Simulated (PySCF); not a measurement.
CH₇InO₂, neutral, multiplicity 1. Atoms are numbered in the order given.

```xyz
11

In    -0.7011    -0.0403    -0.2385
H     -1.4993    -0.9179     1.0215
H     -0.8512    -0.1424    -1.9642
O      0.1005     1.7018     0.4821
H      0.3362     2.3083    -0.2329
C      2.3927    -0.3657     0.9048
O      1.4709    -1.0205     0.0222
H      2.3829    -0.8277     1.9059
H      2.0335     0.6704     0.9814
H      3.4131    -0.3956     0.4890
H      1.6142    -1.9757     0.0213
```
Charge 0, spin multiplicity 1.

Coordinates come from a B3LYP-D3(BJ)/def2-SVP optimisation. The structure was generated by enumeration; whether it is a known compound was not checked. The def2 effective core potentials stand for the cores of In; spin–orbit coupling is left out.

The numbers are results of r2SCAN/def2-TZVP (PySCF), not measurements.

The molecule is in vacuum.

total energy: -382.94452 hartree
highest occupied level: -6.26 eV
lowest empty level: -0.72 eV
orbital gap: 5.53 eV
dipole moment: 3.69 D
quadrupole, principal values (traceless, Buckingham form, about the centre of nuclear charge): -10.80, -1.63, 12.43 D·Å
mean static polarisability: 61.5 bohr³ (9.12 Å³)
polarisability, principal values: 56.9, 61.2, 66.5 bohr³
